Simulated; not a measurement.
## Molecular dynamics of C2H6Si2

input.yaml

```yaml
crystal:
  periodic: [false, false, false]
  atoms:
    - { symbol: C, position_ang: [-1.943211, 1.169109, -1.12323] }
    - { symbol: Si, position_ang: [-0.288794, 1.268882, -1.137326] }
    - { symbol: C, position_ang: [1.05574, 0.328837, -0.198267] }
    - { symbol: Si, position_ang: [0.308536, -1.04059, 0.901421] }
    - { symbol: H, position_ang: [-2.903654, 1.535129, -1.507914] }
    - { symbol: H, position_ang: [1.628976, 1.053974, 0.417379] }
    - { symbol: H, position_ang: [1.766311, -0.10655, -0.932058] }
    - { symbol: H, position_ang: [-0.432985, -2.025345, 0.045812] }
    - { symbol: H, position_ang: [-0.614927, -0.427091, 1.91233] }
    - { symbol: H, position_ang: [1.423998, -1.756354, 1.621862] }
basis:
  gaussian: { orbitals: def2-SVP }
hamiltonian:
  xc: pbe
md:
  timestep: 1.0
  n_steps: 150
  ensemble: nve
  temperature: 1000.0
  initial_velocities: maxwell_boltzmann
  seed: 913677
```

Run as:

```bash
$ dft run input.yaml --threads 2 --pin off --max-ram 3072MiB --backend cpu --events-out ev --progress --plain --runs-dir out
```

It starts from a relaxed structure.

Output, in part (one step line in 6, the closing report, with atoms numbered from 0):

```
md step     0: t =     0.00 fs  T =  1000.0 K  F+E_penalty+E_count = -17905.44955297 eV  E_kin = 1.034080 eV  conserved = -17904.41547298 eV  (29 SCF iters)
md step     6: t =     6.00 fs  T =   460.1 K  F+E_penalty+E_count = -17904.87821096 eV  E_kin = 0.475762 eV  conserved = -17904.40244877 eV  (30 SCF iters)
md step    12: t =    12.00 fs  T =   223.1 K  F+E_penalty+E_count = -17904.62685620 eV  E_kin = 0.230664 eV  conserved = -17904.39619219 eV  (31 SCF iters)
md step    18: t =    18.00 fs  T =   494.0 K  F+E_penalty+E_count = -17904.90778673 eV  E_kin = 0.510870 eV  conserved = -17904.39691654 eV  (31 SCF iters)
md step    24: t =    24.00 fs  T =   503.8 K  F+E_penalty+E_count = -17904.92011071 eV  E_kin = 0.520969 eV  conserved = -17904.39914202 eV  (30 SCF iters)
md step    30: t =    30.00 fs  T =   572.2 K  F+E_penalty+E_count = -17904.99540011 eV  E_kin = 0.591690 eV  conserved = -17904.40371008 eV  (30 SCF iters)
md step    36: t =    36.00 fs  T =   600.1 K  F+E_penalty+E_count = -17905.02540314 eV  E_kin = 0.620586 eV  conserved = -17904.40481705 eV  (29 SCF iters)
md step    42: t =    42.00 fs  T =   445.0 K  F+E_penalty+E_count = -17904.86558464 eV  E_kin = 0.460181 eV  conserved = -17904.40540317 eV  (30 SCF iters)
md step    48: t =    48.00 fs  T =   421.8 K  F+E_penalty+E_count = -17904.84054587 eV  E_kin = 0.436197 eV  conserved = -17904.40434848 eV  (30 SCF iters)
md step    54: t =    54.00 fs  T =   523.9 K  F+E_penalty+E_count = -17904.94342692 eV  E_kin = 0.541752 eV  conserved = -17904.40167541 eV  (29 SCF iters)
md step    60: t =    60.00 fs  T =   573.4 K  F+E_penalty+E_count = -17904.99434577 eV  E_kin = 0.592911 eV  conserved = -17904.40143429 eV  (29 SCF iters)
md step    66: t =    66.00 fs  T =   319.7 K  F+E_penalty+E_count = -17904.72928134 eV  E_kin = 0.330578 eV  conserved = -17904.39870314 eV  (29 SCF iters)
md step    72: t =    72.00 fs  T =   560.3 K  F+E_penalty+E_count = -17904.98257179 eV  E_kin = 0.579351 eV  conserved = -17904.40322067 eV  (30 SCF iters)
md step    78: t =    78.00 fs  T =   666.2 K  F+E_penalty+E_count = -17905.09894421 eV  E_kin = 0.688897 eV  conserved = -17904.41004719 eV  (30 SCF iters)
md step    84: t =    84.00 fs  T =   276.0 K  F+E_penalty+E_count = -17904.69066684 eV  E_kin = 0.285407 eV  conserved = -17904.40526003 eV  (31 SCF iters)
md step    90: t =    90.00 fs  T =   391.8 K  F+E_penalty+E_count = -17904.80092441 eV  E_kin = 0.405150 eV  conserved = -17904.39577460 eV  (31 SCF iters)
md step    96: t =    96.00 fs  T =   503.7 K  F+E_penalty+E_count = -17904.91662057 eV  E_kin = 0.520827 eV  conserved = -17904.39579379 eV  (30 SCF iters)
md step   102: t =   102.00 fs  T =   481.1 K  F+E_penalty+E_count = -17904.90100062 eV  E_kin = 0.497449 eV  conserved = -17904.40355200 eV  (30 SCF iters)
md step   108: t =   108.00 fs  T =   644.3 K  F+E_penalty+E_count = -17905.07714403 eV  E_kin = 0.666249 eV  conserved = -17904.41089493 eV  (29 SCF iters)
md step   114: t =   114.00 fs  T =   453.2 K  F+E_penalty+E_count = -17904.87348367 eV  E_kin = 0.468634 eV  conserved = -17904.40484971 eV  (30 SCF iters)
md step   120: t =   120.00 fs  T =   358.4 K  F+E_penalty+E_count = -17904.77318978 eV  E_kin = 0.370663 eV  conserved = -17904.40252651 eV  (30 SCF iters)
md step   126: t =   126.00 fs  T =   447.3 K  F+E_penalty+E_count = -17904.86689937 eV  E_kin = 0.462537 eV  conserved = -17904.40436216 eV  (30 SCF iters)
md step   132: t =   132.00 fs  T =   693.3 K  F+E_penalty+E_count = -17905.11918526 eV  E_kin = 0.716923 eV  conserved = -17904.40226254 eV  (29 SCF iters)
md step   138: t =   138.00 fs  T =   498.4 K  F+E_penalty+E_count = -17904.91078362 eV  E_kin = 0.515350 eV  conserved = -17904.39543347 eV  (29 SCF iters)
md step   144: t =   144.00 fs  T =   251.4 K  F+E_penalty+E_count = -17904.65457389 eV  E_kin = 0.259985 eV  conserved = -17904.39458855 eV  (31 SCF iters)
md step   150: t =   150.00 fs  T =   620.0 K  F+E_penalty+E_count = -17905.04963713 eV  E_kin = 0.641112 eV  conserved = -17904.40852529 eV  (30 SCF iters)
Total energy: -17905.04967488 eV, -657.9984390733 hartree
Atom 0 at    -1.961678     1.269981    -1.488473 Å, force     1.291832    -0.696019     0.669103 eV/Å
Atom 1 at    -0.357200     1.339995    -1.018960 Å, force    -0.203263    -0.032468     0.318400 eV/Å
Atom 2 at     1.007591     0.159173    -0.306628 Å, force     0.323343     1.494183     0.131777 eV/Å
Atom 3 at     0.393350    -1.056618     0.989414 Å, force     1.261514    -1.868891    -0.320679 eV/Å
Atom 4 at    -2.944032     1.683391    -1.313274 Å, force    -0.594707     0.474231    -0.364000 eV/Å
Atom 5 at     1.906818     0.774104     0.044464 Å, force    -0.917991    -0.393434    -0.297451 eV/Å
Atom 6 at     1.357453    -0.417146    -1.161347 Å, force     0.317255    -0.480991    -0.568264 eV/Å
Atom 7 at    -0.353933    -2.127411     0.210130 Å, force    -0.055763     0.253133     0.250234 eV/Å
Atom 8 at    -0.415702    -0.511340     2.066667 Å, force    -0.451427     0.456562     0.590123 eV/Å
Atom 9 at     1.653731    -1.842935     1.604486 Å, force    -0.970793     0.793692    -0.409243 eV/Å
Dipole moment:     0.398599    -0.039153     0.211630 e Å
```

The run went to its last step. The conserved energy stayed within 2.2 meV per atom of its start (net change 0.69 meV per atom), so the integration is sound. Over the second half the temperature averaged 0.49 of the 1000 K drawn at the start: a run that starts near a minimum puts about half its kinetic energy into the potential. A run of 0.15 ps of so small a system gives no equilibrium averages.

The same pairs are bonded in the first frame and the last. Pairs count as bonded within 1.25 times the sum of covalent radii (0.12 Å more for H–H).

Last frame:

```xyz
10
Properties=species:S:1:pos:R:3
C -1.962 1.270 -1.488
Si -0.357 1.340 -1.019
C 1.008 0.159 -0.307
Si 0.393 -1.057 0.989
H -2.944 1.683 -1.313
H 1.907 0.774 0.044
H 1.357 -0.417 -1.161
H -0.354 -2.127 0.210
H -0.416 -0.511 2.067
H 1.654 -1.843 1.605
```

Time of the run: 5.8 min on 2 threads of Arm Neoverse N1, with other jobs on the host, peak memory 0.12 GiB.
